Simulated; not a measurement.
Np LXXX, configuration [Ne] 3s2 3p2 (the NIST ground configuration). Method: Dirac Kohn-Sham, relativistic LDA (MacDonald-Vosko exchange, VWN5 correlation), spin-unpolarised, spherical densities, finite nucleus; open shells fill j = l - 1/2 first; Fermi nuclear charge, rms radius 5.7436 fm; computed with a radial shooting solver on a logarithmic mesh with Libxc functionals.

Spin-orbit splittings of the eigenvalues, e(l+1/2) - e(l-1/2), with zeta = 2 splitting/(2l+1) and mean radii in bohr:

shell  occ.  splitting (eV)  zeta (eV)  <r> j=l-1/2  <r> j=l+1/2
2p        6            4068       2712      0.04466      0.05464
3p        2            1115      743.2       0.1260       0.1409
3d        0               ?          ?       0.1195       0.1240

Estimate the 3d splitting.

Answer. 245.3 eV (zeta = 98.11 eV).

The run behind this took 0.05 s on one thread (processor not recorded).
